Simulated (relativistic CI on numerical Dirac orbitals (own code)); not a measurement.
# Radial parameters of Fm⁷⁹⁺

Computed by Dirac-Coulomb-Breit CI, separate exchange-only KLI orbitals for each configuration, a model potential for QED, unscaled Slater integrals (own radial code, finite nucleus).

Slater integrals F^k, G^k are unscaled and averaged over j, outside the closed core [Ne]; ζ comes from projecting the Hamiltonian with its Breit term on Σ l·s of the shell.

- 3s2 3p6 3d3: F^2(3d,3d) = 882680, F^4(3d,3d) = 570580, ζ(3d) = 979140 cm⁻¹; <r>(3d) = 0.1158, <r^2>(3d) = 0.01552 (bohr units).
- 3s2 3p5 3d4: ζ(3p) = 8.1988e+06, F^2(3d,3d) = 882020, F^4(3d,3d) = 570130, F^2(3p,3d) = 765570, G^1(3p,3d) = 810010, G^3(3p,3d) = 540240, ζ(3d) = 974300 cm⁻¹; <r>(3p) = 0.1269, <r^2>(3p) = 0.01885, <r>(3d) = 0.1159, <r^2>(3d) = 0.01554 (bohr units).
- 3s 3p6 3d4: F^2(3d,3d) = 881910, F^4(3d,3d) = 570060, G^2(3s,3d) = 667400, ζ(3d) = 977860 cm⁻¹; <r>(3s) = 0.1241, <r^2>(3s) = 0.01774, <r>(3d) = 0.1159, <r^2>(3d) = 0.01555 (bohr units).

(1) Give the Racah parameters of the d shell in 3s2 3p6 3d3.

Averages of the first 10 configurations, taken without configuration mixing, which lowers the lowest level and can move excited configurations by several eV; other configurations of the list can lie among them:

```
   Configuration  Parity  States  Average energy above the lowest level (eV)
     3s2 3p6 3d3    even     120                                       552.0
     3s2 3p5 3d4     odd    1260                                      1690.8
      3s 3p6 3d4    even     420                                      3080.2
  3s2 3p6 3d2 4s    even      90                                      4412.5
  3s2 3p6 3d2 4p     odd     270                                      4949.4
  3s2 3p6 3d2 4d    even     450                                      5405.6
  3s2 3p5 3d3 4s     odd    1440                                      5537.5
  3s2 3p6 3d2 4f     odd     630                                      5649.9
  3s2 3p5 3d3 4p    even    4320                                      6074.9
3s2 3p6 3d 4s 4p     odd     120                                      8856.1
```

Results:

(1) B = F²/49 − 5F⁴/441 = 11545 cm⁻¹ and C = 35F⁴/441 = 45284 cm⁻¹.

Run time: the run behind this needed 1.2 s on one thread of Arm Neoverse V2. The host was shared with other jobs, which can slow a run.
